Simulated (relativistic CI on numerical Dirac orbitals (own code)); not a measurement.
## Calculated levels, No98+

These numbers are calculated, not measured: Dirac-Coulomb-Breit CI, KLI orbitals optimised for each configuration, model QED (radiative potential, 1s self-energy scaled to tabulated hydrogen-like ionisation energies), unscaled Slater integrals (own radial code, finite nucleus).

Configurations in the expansion (outside the closed core 1s2): 2s², 2s2p, 2p², 2p3s, 2p3p, 2s3s, 2s3p, 2s3d, 2s4s, 2s4p, 2s4d, 2s4f, 3s², 3s3p, 3p². Levels of other configurations are missing.

```
No.  Configuration  Term  J   E (eV)    %  jj configuration (%)
  1            2s²    ¹S  0      0.0   99           closed (99)
  2           2s2p   ³P°  0    310.4  100        2s 2p1/2 (100)
  3           2s2p   ³P°  1    351.6   68        2s 2p1/2 (100)
  4            2p²    ³P  0    848.2   66          2p1/2^2 (99)
  5           2s2p   ³P°  2   7256.7  100        2s 2p3/2 (100)
  6           2s2p   ¹P°  1   7401.1   68        2s 2p3/2 (100)
  7            2p²    ³P  1   7715.7  100     2p1/2 2p3/2 (100)
  8            2p²    ¹D  2   7728.8   66     2p1/2 2p3/2 (100)
  9            2p²    ³P  2  14697.6   66         2p3/2^2 (100)
 10            2p²    ¹S  0  14805.4   67         2p3/2^2 (100)
 11           2s3s    ³S  1  24296.6  100           2s 3s (100)
 12           2s3s    ¹S  0  24361.9   99            2s 3s (99)
 13           2s3p   ³P°  1  24429.0   66         2s 3p1/2 (99)
 14           2s3p   ³P°  0  24434.9  100        2s 3p1/2 (100)
 15           2p3s   ³P°  0  24665.8  100        2p1/2 3s (100)
 16           2p3s   ³P°  1  24668.9   66         2p1/2 3s (99)
 17           2p3p    ³D  1  24736.8   74     2p1/2 3p1/2 (100)
 18           2p3p    ³P  0  24843.4   66      2p1/2 3p1/2 (99)
 19           2s3p   ³P°  2  26497.1  100        2s 3p3/2 (100)
 20           2s3p   ¹P°  1  26508.9   67        2s 3p3/2 (100)
 21           2s3d    ³D  1  26542.3  100        2s 3d3/2 (100)
 22           2s3d    ³D  2  26545.6   63        2s 3d3/2 (100)
 23           2p3p    ³D  2  26843.7   50      2p1/2 3p3/2 (99)
 24           2p3p    ³P  1  26846.7   49     2p1/2 3p3/2 (100)
 25           2s3d    ³D  3  27013.4  100        2s 3d5/2 (100)
 26           2s3d    ¹D  2  27038.1   62         2s 3d5/2 (99)
 27           2p3s   ³P°  2  31683.1  100        2p3/2 3s (100)
 28           2p3s   ¹P°  1  31698.3   67        2p3/2 3s (100)
 29           2p3p    ³D  2  31795.2   49     2p3/2 3p1/2 (100)
 30           2p3p    ³P  1  31796.5   50     2p3/2 3p1/2 (100)
 31           2s4s    ³S  1  32442.7  100           2s 4s (100)
 32           2s4s    ¹S  0  32465.1  100           2s 4s (100)
 33           2s4p   ³P°  1  32493.6   67        2s 4p1/2 (100)
 34           2s4p   ³P°  0  32495.1  100        2s 4p1/2 (100)
 35           2s4p   ³P°  2  33349.9  100        2s 4p3/2 (100)
 36           2s4p   ¹P°  1  33354.0   67        2s 4p3/2 (100)
 37           2s4d    ³D  1  33367.4  100        2s 4d3/2 (100)
 38           2s4d    ³D  2  33368.9   62        2s 4d3/2 (100)
 39           2s4d    ³D  3  33569.0  100        2s 4d5/2 (100)
 40           2s4d    ¹D  2  33577.7   62        2s 4d5/2 (100)
 41           2s4f   ³F°  3  33579.1   58        2s 4f5/2 (100)
 42           2s4f   ³F°  2  33580.7  100        2s 4f5/2 (100)
 43           2s4f   ³F°  4  33673.6  100        2s 4f7/2 (100)
 44           2s4f   ¹F°  3  33675.9   58        2s 4f7/2 (100)
 45           2p3p    ³D  3  33840.4  100     2p3/2 3p3/2 (100)
```

Energies count from the lowest computed level; ° marks odd parity. Filled j subshells are mostly left out of the jj labels.

The mean weight of the leading LS term, summed over parents, in these 45 levels is 80 %, and that of the leading jj configuration (from the same eigenvectors) 100 %, so jj coupling describes them better and the LS labels are nominal.

At this charge energies of transitions that change n are usually good to better than 1 %, and those within a shell (Δn = 0) to a few per cent.

LS names give the leading component of a level, which can be under half, so a name can repeat, a term be missing and a line seem to break the LS rules.

Time and hardware: the run behind this took 1.6 s on one thread (processor not recorded).
